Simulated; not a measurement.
The first iterations of a band of Cl3GeH + H2O (8 atoms, charge 0, multiplicity 1).

Method: RKS B3LYP-D4/def2-SVP.

| Quantity | Value |
| --- | --- |
| movable images | 7 |
| climbing image | yes |
| spring | 5.0 eV/Å² |
| optimiser | quadratic models (default) |
| start path | through a guess of the saddle point |
| force threshold | 0.05 eV/Å |
| iteration limit | 60 |
| end points | relaxed |

First end point:

```xyz
8
Properties=species:S:1:pos:R:3
Ge -0.686 0.311 -0.726
H -0.415 -1.092 -1.248
Cl -2.123 1.259 -2.042
Cl -1.598 0.374 1.241
Cl 1.041 1.623 -0.740
H 0.722 -0.974 1.728
O 1.194 -1.100 0.892
H 1.864 -0.400 0.895
```

Last end point:

```xyz
8
Properties=species:S:1:pos:R:3
Ge -0.262 1.160 -0.290
H -0.017 -3.289 0.578
Cl -1.409 0.834 -2.059
Cl -1.543 1.298 1.430
Cl 0.857 2.991 -0.441
H 0.148 -2.592 0.318
O 0.824 -0.221 -0.156
H 1.402 -0.181 0.620
```

| iteration | highest image above the first end (eV) | largest band force component (eV/Å) |
| --- | --- | --- |
| 1 | 2.611 | 13.961 |
| 2 | 2.094 | 2.446 |
| 3 | 1.999 | 4.166 |
| 4 | 1.976 | 1.304 |
| 5 | 1.931 | 1.135 |
| 6 | 1.838 | 1.724 |
| 7 | 1.795 | 2.251 |
| 8 | 1.767 | 1.040 |
| 9 | 1.954 | 0.630 |
| 10 | 2.078 | 1.034 |
| 11 | 2.028 | 0.277 |

**Question.** Does the band converge within its limit, and where does its top end?

**Answer.** It converged. It ended after 33 iterations with the highest image 2.004 eV above the first end. Neighbouring images differ by up to 1.5 eV, so the band resolves the path poorly. A vibrational analysis at the climbing image gives one clearly imaginary mode, 1492i cm⁻¹: a first-order saddle point. The orbitals stay closed-shell, which can raise the energy where a bond breaks towards radicals; this wasn't checked here.

Run time: 15 min on 2 threads of Arm Neoverse V1, with other jobs on the host, peak memory 0.34 GiB.
